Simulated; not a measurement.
Species: Bi3+. Configuration: [Xe] 4f14 5d10 6d2 (not the ground configuration).

All-electron calculation, non-relativistic Kohn-Sham, exchange-only B88, spin-polarised, spherical densities, point nucleus; open shells are filled with parallel spins first (spin-orbit coupling, left out, can overturn this in heavy ions); relativity is left out, which matters for an element this heavy. Program: a radial shooting solver on a logarithmic mesh with Libxc functionals.

Energy parts (eV):
part                   energy
total              -546747.56
kinetic             546747.56
electron-nucleus  -1298178.01
Hartree             214623.31
exchange             -9940.41

Orbitals (lengths in bohr, moments of r in powers of bohr; r(max) is where P^2 peaks; r(90%) holds 90 % of the orbital's charge):
| orbital | occ. | eigenvalue (eV) | <r^4> | <r> | r(max) | r(90%) |
|---|---|---|---|---|---|---|
| 1s up | 1 | -81063.09 | 4.969e-07 | 0.01823 | 0.01210 | 0.0324 |
| 1s down | 1 | -81063.09 | 4.969e-07 | 0.01823 | 0.01210 | 0.0324 |
| 2s up | 1 | -13727.24 | 0.00007923 | 0.07663 | 0.06568 | 0.117 |
| 2s down | 1 | -13727.22 | 0.00007923 | 0.07663 | 0.06568 | 0.117 |
| 2p up | 3 | -13227.67 | 0.00004944 | 0.06471 | 0.05090 | 0.104 |
| 2p down | 3 | -13227.65 | 0.00004944 | 0.06471 | 0.05090 | 0.104 |
| 3s up | 1 | -3316.691 | 0.002646 | 0.1926 | 0.1789 | 0.280 |
| 3s down | 1 | -3316.679 | 0.002646 | 0.1926 | 0.1789 | 0.280 |
| 3p up | 3 | -3078.176 | 0.002324 | 0.1831 | 0.1680 | 0.272 |
| 3p down | 3 | -3078.164 | 0.002324 | 0.1831 | 0.1680 | 0.272 |
| 3d up | 5 | -2632.710 | 0.001525 | 0.1595 | 0.1316 | 0.246 |
| 3d down | 5 | -2632.691 | 0.001525 | 0.1595 | 0.1316 | 0.246 |
| 4s up | 1 | -770.4542 | 0.05629 | 0.4198 | 0.3960 | 0.599 |
| 4s down | 1 | -770.4328 | 0.05629 | 0.4198 | 0.3960 | 0.599 |
| 4p up | 3 | -665.1895 | 0.05974 | 0.4221 | 0.3942 | 0.609 |
| 4p down | 3 | -665.1662 | 0.05973 | 0.4221 | 0.3942 | 0.609 |
| 4d up | 5 | -470.5649 | 0.06765 | 0.4253 | 0.3847 | 0.631 |
| 4d down | 5 | -470.5367 | 0.06764 | 0.4253 | 0.3847 | 0.631 |
| 4f up | 7 | -206.1077 | 0.09316 | 0.4318 | 0.3375 | 0.680 |
| 4f down | 7 | -206.0752 | 0.09312 | 0.4318 | 0.3375 | 0.680 |
| 5s up | 1 | -158.1176 | 1.305 | 0.9241 | 0.8558 | 1.31 |
| 5s down | 1 | -158.0061 | 1.304 | 0.9241 | 0.8558 | 1.31 |
| 5p up | 3 | -122.1434 | 1.759 | 0.9865 | 0.8975 | 1.42 |
| 5p down | 3 | -122.0305 | 1.754 | 0.9862 | 0.8975 | 1.42 |
| 5d up | 5 | -63.0935 | 4.269 | 1.193 | 1.023 | 1.77 |
| 5d down | 5 | -62.9165 | 4.132 | 1.188 | 1.023 | 1.76 |
| 6d up | 2 | -18.9462 | 218.8 | 3.334 | 3.049 | 4.75 |

The highest occupied level is 6d up at -18.946 eV. The electron density at the nucleus is 4.111e+05 e/bohr^3. The spin density at the nucleus is -0.02908 e/bohr^3 (1s -0.00472, 2s -0.02305, 3s -0.02144, 4s 0.01490, 5s 0.00523). Summed over all electrons, <r^2> = 56.91 bohr^2, which gives a Langevin (diamagnetic) susceptibility term of -45.1 x 10^-6 cm^3/mol. Virial ratio -V/T = 2.00000. The density falls to 0.001 e/bohr^3 at r = 4.70 bohr. Spin moment in Bohr magnetons: 2.

Run time: the run behind this needed 0.22 s on one thread (processor not recorded).
